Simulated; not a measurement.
`BC1(F)CC1` + `OCF` → `BOCF` + `FC1CC1` at 700 K and 1 bar (ligand exchange at a B–C bond).

Computed with an electronic-structure code on PBE0-D4/def2-TZVP structures; ΔE is electronic, products minus reactants. CCSD(T)/CBS is the MP2 limit (def2-TZVPP, def2-QZVPP) plus CCSD(T) − MP2 in def2-TZVPP, frozen cores. One conformer a species, not always the lowest.

```csv
species,CCSD(T)/CBS energy (Eh),H − E (kJ/mol),S (J/(mol·K))
`BC1(F)CC1`,-242.29575,291.7,414.7
`OCF`,-214.81254,157.9,312.7
`BOCF`,-240.23545,203.0,367.0
`FC1CC1`,-216.91305,246.8,353.1
```

H − E and S are ideal-gas, rigid-rotor, harmonic terms from PBE0-D4/def2-TZVP, for one conformer and one mirror image of each species. 1 Eh = 2625.50 kJ/mol, R = 8.31446 J/(mol·K).

Q: By hand: ΔE, ΔH, ΔS and ΔG.

A: ΔE = (-240.23545) + (-216.91305) − (-242.29575) − (-214.81254) = -0.04021 Eh = -105.6 kJ/mol. Δ(H − E) = 203.0 + 246.8 − 291.7 − 157.9 = 0.2, so ΔH = -105.4 kJ/mol. ΔS = 367.0 + 353.1 − 414.7 − 312.7 = -7.3 J/(mol·K). ΔG = -105.4 − 700 × (-7.3)/1000 = -100.3 kJ/mol.

Q: By hand: the equilibrium constant, and the temperature at which ΔG would vanish if ΔH and ΔS stayed fixed.

A: log₁₀ K = −ΔG/(RT ln 10) = 7.5. ΔG = 0 at ΔH/ΔS = 14438 K, far beyond where these terms or the molecules hold.

The number of gas molecules stays the same, so ΔS is small and ΔH decides. A doubt of 5 kJ/mol in ΔE shifts log₁₀ K by 0.4 here. Other conformers and mirror images would add mixing entropy, several J/(mol·K) or more a flexible species. These are equilibria of isolated gas molecules and say nothing of rates. Largest T1 diagnostic: 0.013 (customary marks: 0.02 for closed shells, 0.045 for open ones).

Wall-clock times of runs on species here (6 to 11 atoms): PBE0-D4/def2-TZVPP single point (4 runs), 0.9 to 2.6 s each; MP2/def2-QZVPP single point (4 runs), 4.3 to 21 s each; PBE0-D4/def2-TZVP relaxation (4 runs), 6.5 to 27 s each; CCSD(T)/def2-TZVPP single point (4 runs), 7.5 s to 1.7 min each; PBE0-D4/def2-TZVP vibrational analysis (4 runs), 24 s to 1.8 min each. They ran on 2 to 4 threads of Arm Neoverse V1 or Arm Neoverse V2 (where recorded). Some hosts were shared, and the program was a development build.
